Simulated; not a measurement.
Values are calculated unless marked as measured or tabulated.
La+, configuration [Xe] 5d2.

Level of theory: scalar-relativistic Kohn-Sham, exchange-only LDA, spin-polarised, spherical densities, finite nucleus; open shells are filled with parallel spins first (spin-orbit coupling, left out, can overturn this in heavy ions); Fermi nuclear charge, rms radius 4.855 fm (a radial shooting solver on a logarithmic mesh with Libxc functionals).

Energy parts (Ry):
part                   energy
total             -16961.6659
kinetic            17943.8943
electron-nucleus  -41061.9442
Hartree             6538.5603
exchange            -382.1764

Orbitals (lengths in bohr, moments of r in powers of bohr; <r^-3> diverges for s and p1/2; r(90%) holds 90 % of the orbital's charge):
orbital  occ.  eigenvalue (Ry)      <r^4>      <r^2>  <r^-3>  r(90%)
1s up       1        -2845.054  1.923e-06  0.0008551       -  0.0452
1s down     1        -2845.054  1.923e-06  0.0008551       -  0.0452
2s up       1        -453.0959  0.0003195    0.01364       -   0.166
2s down     1        -453.0926  0.0003195    0.01364       -   0.166
2p up       3        -406.3415  0.0002329    0.01085    7479   0.153
2p down     3        -406.3390  0.0002329    0.01085    7479   0.153
3s up       1        -96.99274    0.01315    0.09320       -   0.419
3s down     1        -96.99074    0.01315    0.09320       -   0.419
3p up       3        -82.05772    0.01373    0.09317    1483   0.425
3p down     3        -82.05561    0.01373    0.09317    1483   0.425
3d up       5        -60.52898    0.01149    0.07984   203.7   0.407
3d down     5        -60.52608    0.01149    0.07984   203.7   0.407
4s up       1        -19.69468     0.3409     0.4838       -   0.941
4s down     1        -19.68924     0.3409     0.4838       -   0.941
4p up       3        -14.83403     0.4490     0.5474   318.4    1.01
4p down     3        -14.82877     0.4487     0.5474   318.4    1.01
4d up       5         -7.79770     0.7681     0.6859   35.64    1.16
4d down     5         -7.79164     0.7651     0.6851   35.65    1.16
4f up       0         -0.52816      14.07      2.059   3.536    2.17
4f down     0         -0.50074      10.35      1.845   3.667    2.04
5s up       1         -3.08321      11.28      2.759       -    2.26
5s down     1         -3.03548      10.85      2.714       -    2.23
5p up       3         -1.88413      22.39      3.799   45.62    2.68
5p down     3         -1.81591      20.94      3.689   47.32    2.64
5d up       2         -0.51149      198.6      10.45   2.166    4.65
5d down     0         -0.39194      202.1      10.19   2.389    4.60
6s up       0         -0.55547      548.7      19.28       -    5.98
6s down     0         -0.42054      686.3      20.97       -    6.32
6p up       0         -0.34768       1404      30.61   4.942    7.57
6p down     0         -0.23718       2629      40.19   3.514    8.89
6d up       0         -0.13278      15070      98.36  0.2737    13.8
6d down     0         -0.10178      40550      163.3  0.1089    17.7

The highest occupied level is 5d up at -6.959 eV. The configuration is held as typed, so some empty levels lie below it. The spin density at the nucleus is -3.251 e/bohr^3 (1s -0.005, 2s -0.127, 3s -0.047, 4s 0.132, 5s -3.204). For comparison, the ionisation energy in NIST's Atomic Spectra Database is 11.185 eV (measured). In exact Kohn-Sham theory the highest level is minus the ionisation energy, but local and semilocal functionals leave it too shallow, through self-interaction and a potential that decays too fast; potentials with the right tail come closer. The density falls to 0.001 e/bohr^3 at r = 4.47 bohr. Summed over all electrons, <r^2> = 61.59 bohr^2, which gives a Langevin (diamagnetic) susceptibility term of -48.8 x 10^-6 cm^3/mol. Spin moment in Bohr magnetons: 2.

Timing: the run behind this took 0.24 s of wall time on one thread (processor not recorded).
